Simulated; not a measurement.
All-electron atom: neutral oganesson in [Rn] 5f14 6d10 7s2 7p6 (a chosen configuration; the ground configuration is not known).

All-electron calculation, Dirac Kohn-Sham, exchange-only LDA, spin-unpolarised, spherical densities, finite nucleus; Fermi nuclear charge, rms radius 6.14 fm. Program: a radial shooting solver on a logarithmic mesh with Libxc functionals.

Energy parts (eV):
| part | energy |
|---|---|
| total | -1491244.42 |
| kinetic | 2278113.57 |
| electron-nucleus | -4268499.05 |
| Hartree | 519414.94 |
| exchange | -20273.88 |

Orbitals (lengths in bohr, moments of r in powers of bohr; <r^-3> diverges for s and p1/2; r(max) is where P^2 peaks):
| orbital | occ. | eigenvalue (eV) | <r^4> | <r^-3> | <1/r> | r(max) |
|---|---|---|---|---|---|---|
| 1s1/2 | 2 | -221390.2 | 4.405e-08 | - | 214.6 | 0.004513 |
| 2s1/2 | 2 | -46236.70 | 5.048e-06 | - | 58.83 | 0.03108 |
| 2p1/2 | 2 | -45365.93 | 2.490e-06 | - | 60.76 | 0.01923 |
| 2p3/2 | 4 | -30608.92 | 9.226e-06 | 91090 | 30.63 | 0.03247 |
| 3s1/2 | 2 | -12554.48 | 0.0001853 | - | 20.21 | 0.09053 |
| 3p1/2 | 2 | -12065.14 | 0.0001451 | - | 20.56 | 0.08146 |
| 3p3/2 | 4 | -8463.515 | 0.0003709 | 25430 | 12.57 | 0.1069 |
| 3d3/2 | 4 | -7631.610 | 0.0002202 | 4628 | 12.47 | 0.08035 |
| 3d5/2 | 6 | -7062.083 | 0.0002754 | 2923 | 11.44 | 0.08635 |
| 4s1/2 | 2 | -3693.077 | 0.003463 | - | 8.504 | 0.2011 |
| 4p1/2 | 2 | -3438.853 | 0.003251 | - | 8.519 | 0.1945 |
| 4p3/2 | 4 | -2394.035 | 0.007219 | 7642 | 5.816 | 0.2406 |
| 4d3/2 | 4 | -1984.393 | 0.006692 | 1376 | 5.652 | 0.2266 |
| 4d5/2 | 6 | -1826.689 | 0.008014 | 833.6 | 5.279 | 0.2379 |
| 4f5/2 | 6 | -1291.224 | 0.006270 | 230.8 | 5.075 | 0.1927 |
| 4f7/2 | 8 | -1244.011 | 0.006813 | 206.5 | 4.937 | 0.1975 |
| 5s1/2 | 2 | -1019.727 | 0.04803 | - | 3.939 | 0.3978 |
| 5p1/2 | 2 | -900.3648 | 0.05081 | - | 3.866 | 0.3987 |
| 5p3/2 | 4 | -588.0438 | 0.1103 | 2281 | 2.819 | 0.4833 |
| 5d3/2 | 4 | -410.7045 | 0.1381 | 378.2 | 2.624 | 0.4950 |
| 5d5/2 | 6 | -368.4856 | 0.1660 | 224.1 | 2.468 | 0.5175 |
| 6s1/2 | 2 | -217.0496 | 0.7220 | - | 1.801 | 0.7707 |
| 6p1/2 | 2 | -169.9987 | 0.8907 | - | 1.704 | 0.7982 |
| 5f5/2 | 6 | -155.5385 | 0.2859 | 49.41 | 2.139 | 0.5419 |
| 5f7/2 | 8 | -145.7340 | 0.3138 | 43.52 | 2.082 | 0.5534 |
| 6p3/2 | 4 | -95.3521 | 2.194 | 517.5 | 1.263 | 0.9832 |
| 6d3/2 | 4 | -38.0125 | 4.984 | 64.51 | 1.038 | 1.118 |
| 6d5/2 | 6 | -31.0299 | 6.528 | 36.36 | 0.9667 | 1.181 |
| 7s1/2 | 2 | -25.9428 | 19.71 | - | 0.7303 | 1.629 |
| 7p1/2 | 2 | -13.6594 | 38.52 | - | 0.6247 | 1.812 |
| 7p3/2 | 4 | -4.6516 | 186.9 | 49.64 | 0.4189 | 2.469 |

The highest occupied level is 7p3/2 at -4.652 eV. The electron density at the nucleus is 6.072e+07 e/bohr^3. Summed over all electrons, <r^2> = 100.5 bohr^2, which gives a Langevin (diamagnetic) susceptibility term of -79.6 x 10^-6 cm^3/mol. The density falls to 0.001 e/bohr^3 at r = 4.91 bohr.

The calculation behind this took 0.17 s of wall time on one thread (processor not recorded).
